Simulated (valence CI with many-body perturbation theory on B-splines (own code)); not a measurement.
# From CI to CI+MBPT in Ac²⁴⁺

Computed by valence CI with perturbative core correlation (CI+MBPT): five valence electrons over a frozen Dirac-Fock core [Kr] 4d10 4f14, radial functions for each j: 9 s, 9 p, 8 d, 6 f, 3 g, 1 h, with the one-electron correlation potential Σ1 (screened to all orders), the two-electron term Σ2, the three-electron term Σ3, Breit, model QED; selected single and double excitations, second order for the rest (own B-spline code, finite nucleus).

No measured levels were compared; by estimate levels hold to about 250 cm⁻¹ or 0.2 % of their energy and the worst to 1 %, as in measured heavy ions of charge 2 to 7; those with d or f electrons hold less well. The list stops below the first excitations out of the core.

Each rung adds one term. CI alone is the Dirac-Coulomb CI over the frozen core; QED comes last and gives the full result, which names the levels. Energies are above (5s^2 5p1/2^2 5p3/2) J=3/2 on the same rung, in cm⁻¹.

Levels are named by their leading jj configuration (3d3/2^4 stands for four electrons in 3d with j = 3/2), which in mixed levels can hold well under half, so a name can repeat and another be missing.

```tsv
Level	CI alone
(5s^2 5p1/2 5p3/2^2) J=3/2	399920
(5s^2 5p1/2 5p3/2^2) J=5/2	425742
(5s^2 5p1/2 5p3/2^2) J=1/2	458327
(5s^2 5p1/2^2 5d3/2) J=3/2	754352
(5s^2 5p1/2^2 5d5/2) J=5/2	841321
(5s^2 5p3/2^3) J=3/2	863304
(5s 5p1/2^2 5p3/2^2) J=5/2	906400
(5s 5p1/2^2 5p3/2^2) J=1/2	954938
(5s 5p1/2^2 5p3/2^2) J=3/2	966323
```

(1) What do these energies become with core correlation, Breit and QED?

(2) How does the ionisation energy move along the ladder, and which term matters most?

Answers

(1) (5s^2 5p1/2 5p3/2^2) J=3/2 404815 (+4896); (5s^2 5p1/2 5p3/2^2) J=5/2 429633 (+3891); (5s^2 5p1/2 5p3/2^2) J=1/2 461147 (+2820); (5s^2 5p1/2^2 5d3/2) J=3/2 757123 (+2770); (5s^2 5p1/2^2 5d5/2) J=5/2 845478 (+4157); (5s^2 5p3/2^3) J=3/2 870925 (+7621); (5s 5p1/2^2 5p3/2^2) J=5/2 907237 (+837); (5s 5p1/2^2 5p3/2^2) J=1/2 956720 (+1782); (5s 5p1/2^2 5p3/2^2) J=3/2 964828 (-1495).

(2) CI alone 680.70, + Σ1 682.84, + Σ2 683.56, + Σ3 683.40, + Breit 682.90, + QED 682.83 eV. The largest step is Σ1, 2.13 eV. NIST lists 710 ± 40 eV (theoretical).

Cost: the calculation behind this took 1.9 min of wall time on one thread of Arm Neoverse V2. The host was shared with other jobs, which can slow a run.
